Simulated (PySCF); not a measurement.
Mean polarisability (bohr³) of eight silicon and germanium compounds: PBE beside r2SCAN, computed with PySCF for isolated molecules in the bases named; differences from unrounded values. The eight are the first of their class met in an unordered collection, after screening for sound electronic states; none was chosen by its value. Each molecule has one DFT geometry for both levels.

| molecule | basis | r2SCAN | PBE | difference |
|---|---|---|---|---|
| C₂H₇ClSi₂, SMILES [SiH2]1[Si@H](Cl)CC1 | def2-TZVP | 89.6 | 92.0 | 2.4 |
| GeH6Si2, SMILES [SiH3][Ge][SiH3] (connectivity only; charge and spin as stated), neutral, multiplicity 1 | def2-TZVPD | 104.5 | 108.4 | 3.9 |
| C₃H₅ClOSi, SMILES Cl[Si@@H]1CC=CO1 | def2-TZVP | 70.0 | 71.8 | 1.8 |
| CH8N2Si3, SMILES C1=N[SiH2][SiH2]N[SiH2]1 | def2-TZVP | 104.8 | 108.1 | 3.3 |
| C₂H₈FNSi₂, SMILES N[Si@@H]1[C@@H](F)C[SiH2]1 | def2-TZVP | 86.3 | 88.9 | 2.6 |
| Si(F)(OH)2(SMe) (CH5FO2SSi), SMILES O[Si](F)(O)SC | def2-TZVP | 60.2 | 62.3 | 2.1 |
| Ge(F)2(Br)(OH) (BrF2GeHO), SMILES [F][Ge]([F])([Br])[OH] | def2-TZVP | 47.4 | 49.1 | 1.8 |
| CH4Cl2GeO, SMILES [CH3][Ge]([OH])([Cl])[Cl] | def2-TZVP | 67.8 | 69.8 | 2.0 |

PBE lies below r2SCAN in 0 and above it in 8 of the eight; the mean signed difference is 2.5 and the largest 3.9 bohr³.
